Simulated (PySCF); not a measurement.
C2H7BrGe. Atoms are numbered in the order given.

```xyz
11

Ge     0.7776     0.3284     0.0000
C      1.5066    -0.4759     1.6314
C      1.5066    -0.4759    -1.6314
Br    -1.5368    -0.0823     0.0000
H      0.9328     1.8748     0.0000
H      2.5984    -0.2901     1.6856
H      1.0214    -0.0379     2.5242
H      1.3255    -1.5679     1.6244
H      1.0214    -0.0379    -2.5242
H      2.5984    -0.2901    -1.6856
H      1.3255    -1.5679    -1.6244
```
Charge 0, spin multiplicity 1.

Geometry: PBE-D3(BJ)/def2-SVP.

Method: PBE/def2-TZVP in PySCF.

ESP charges are fitted to the potential on shells at 1.4 to 2.0 van der Waals radii. Atomic charges (e):

| atom | Mulliken | meta-Löwdin | IAO | Löwdin | ESP fit |
|---|---|---|---|---|---|
| Ge1 | 0.39 | 0.65 | 0.75 | ___ | 0.57 |
| C2 | -0.46 | -0.55 | -0.68 | ___ | -0.64 |
| C3 | -0.46 | -0.55 | -0.68 | ___ | -0.64 |
| Br4 | -0.34 | -0.30 | -0.29 | 0.03 | -0.26 |
| H5 | 0.01 | -0.06 | -0.08 | ___ | -0.10 |
| H6 | 0.14 | 0.13 | 0.16 | 0.13 | 0.18 |
| H7 | 0.15 | 0.14 | 0.17 | 0.13 | 0.16 |
| H8 | 0.14 | 0.13 | 0.16 | 0.13 | 0.18 |
| H9 | 0.15 | 0.14 | 0.17 | 0.13 | 0.16 |
| H10 | 0.14 | 0.13 | 0.16 | 0.13 | 0.18 |
| H11 | 0.14 | 0.13 | 0.16 | 0.13 | 0.18 |

### Question
Some entries are withheld; supply them. (An estimate is asked for; the answer gives what the named calculation found.)

### Answer

- Ge1, Löwdin: 0.22
- C2, Löwdin: -0.50
- C3, Löwdin: -0.50
- H5, Löwdin: -0.04
